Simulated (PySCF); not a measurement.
Isomers of C9H13N. Method: PBE0-D3(BJ)/def2-SVP geometry optimisation, gas phase (PySCF 2.14.0). Energies are electronic, without zero-point or thermal terms, for one conformer each. No frequencies were run at this level. Point groups hold within 0.08 Å.

Question: Order them by energy at this level, lowest first, and give relative energies in kcal/mol.
A. `CC(C)(C)C1=CC=NC=C1`
B. `[CH3:1][CH2:2][CH2:3][CH2:4][c:5]1[cH:6][cH:7][n:8][cH:9][cH:10]1` with C1–C2–C3–C4 180°, C2–C3–C4–C5 180°, C3–C4–C5–C6 -89°
C. 3-tert-butylpyridine, `CC(C)(C)c1cccnc1`
D. `CC=C=C=C=C(C)N(C)C`
E. `[CH3:1][CH2:2][N:3]([CH3:4])[c:5]1[cH:6][cH:7][cH:8][cH:9][cH:10]1` with C1–C2–N3–C4 86°, C2–N3–C5–C6 172°
F. `[CH3:1][CH2:2][c:3]1[cH:4][cH:5][cH:6][c:7]([CH3:8])[c:9]1[NH2:10]` with C1–C2–C3–C4 103°
G. `c1cc(N(C)C)c(C)cc1`
H. `[CH3:1][N:2]([CH3:3])[CH2:4][c:5]1[cH:6][cH:7][cH:8][cH:9][cH:10]1` with C1–N2–C4–C5 -67°, N2–C4–C5–C6 141°
I. `[CH3:1][CH2:2][CH2:3][c:4]1[cH:5][cH:6][c:7]([NH2:8])[cH:9][cH:10]1` with C1–C2–C3–C4 64°, C2–C3–C4–C5 -99° (4-propylaniline)
J. `[CH3:1][N:2]([CH3:3])[C@H:4]1[C@H:5]2[CH:6]=[CH:7][C@@H:8]1[CH:9]=[CH:10]2` with C1–N2–C4–C5 63°

Answer: F (0.0), I (3.1), B (10.4), A (10.4), C (11.2), E (14.8), G (16.8), H (20.2), J (68.1), D (98.5).

As drawn, the lowest has an aromatic ring and an N–H bond, which the highest lacks; the highest has cumulated double bonds and a C=C bond outside aromatic rings, which the lowest lacks. Neighbours under 2.5 kcal/mol apart (CCCCc1ccncc1 and CC(C)(C)c1ccncc1; CC(C)(C)c1ccncc1 and CC(C)(C)c1cccnc1; CCN(C)c1ccccc1 and Cc1ccccc1N(C)C) can change places with a better method, another conformer or zero-point energy.

```json
{"SMILES": "CCc1cccc(C)c1N", "E (Eh)": "-404.80200", "E rel (kcal/mol)": "0.0", "dipole (D)": "1.90", "point group": "C1", "A, B, C (MHz)": "2000, 1155, 784.9"}
{"SMILES": "CCCc1ccc(N)cc1", "E (Eh)": "-404.79713", "E rel (kcal/mol)": "3.1", "dipole (D)": "1.70", "point group": "C1", "A, B, C (MHz)": "3089, 724.0, 671.9"}
{"SMILES": "CCCCc1ccncc1", "E (Eh)": "-404.78541", "E rel (kcal/mol)": "10.4", "dipole (D)": "2.82", "point group": "Cs", "A, B, C (MHz)": "3757, 557.1, 531.4"}
{"SMILES": "CC(C)(C)c1ccncc1", "E (Eh)": "-404.78535", "E rel (kcal/mol)": "10.4", "dipole (D)": "2.81", "point group": "Cs", "A, B, C (MHz)": "2627, 949.3, 823.6"}
{"SMILES": "CC(C)(C)c1cccnc1", "E (Eh)": "-404.78419", "E rel (kcal/mol)": "11.2", "dipole (D)": "2.41", "point group": "Cs", "A, B, C (MHz)": "2596, 964.1, 831.5"}
{"SMILES": "CCN(C)c1ccccc1", "E (Eh)": "-404.77846", "E rel (kcal/mol)": "14.8", "dipole (D)": "2.08", "point group": "C1", "A, B, C (MHz)": "2535, 946.2, 738.7"}
{"SMILES": "Cc1ccccc1N(C)C", "E (Eh)": "-404.77519", "E rel (kcal/mol)": "16.8", "dipole (D)": "1.06", "point group": "C1", "A, B, C (MHz)": "2103, 1162, 821.8"}
{"SMILES": "CN(C)Cc1ccccc1", "E (Eh)": "-404.76978", "E rel (kcal/mol)": "20.2", "dipole (D)": "0.68", "point group": "C1", "A, B, C (MHz)": "3288, 745.1, 695.5"}
{"SMILES": "CN(C)[C@H]1[C@H]2C=C[C@@H]1C=C2", "E (Eh)": "-404.69353", "E rel (kcal/mol)": "68.1", "dipole (D)": "0.50", "point group": "Cs", "A, B, C (MHz)": "2455, 1165, 1093"}
{"SMILES": "CC=C=C=C=C(C)N(C)C", "E (Eh)": "-404.64501", "E rel (kcal/mol)": "98.5", "dipole (D)": "2.50", "point group": "C1", "A, B, C (MHz)": "3210, 477.1, 434.0"}
```

As an exercise, what shares would exp(−E/RT) give at 500 K from these electronic energies alone (no entropy, no degeneracies)?

RT = 0.994 kcal/mol: CCc1cccc(C)c1N 95.6 %, CCCc1ccc(N)cc1 4.4 %, CCCCc1ccncc1 under 0.1 %, CC(C)(C)c1ccncc1 under 0.1 %, CC(C)(C)c1cccnc1 under 0.1 %, CCN(C)c1ccccc1 under 0.1 %, Cc1ccccc1N(C)C under 0.1 %, CN(C)Cc1ccccc1 under 0.1 %, CN(C)[C@H]1[C@H]2C=C[C@@H]1C=C2 under 0.1 %, CC=C=C=C=C(C)N(C)C under 0.1 %.

Cost: 10 timed runs behind this (PBE0-D3(BJ)/def2-SVP geometry optimisation; inputs of 23 atoms) took 93 s to 3.9 min of wall time each (median 2.3 min), on one thread of various Arm Neoverse and Intel Xeon processors (where recorded). Some hosts were shared with other jobs, which can slow a run.
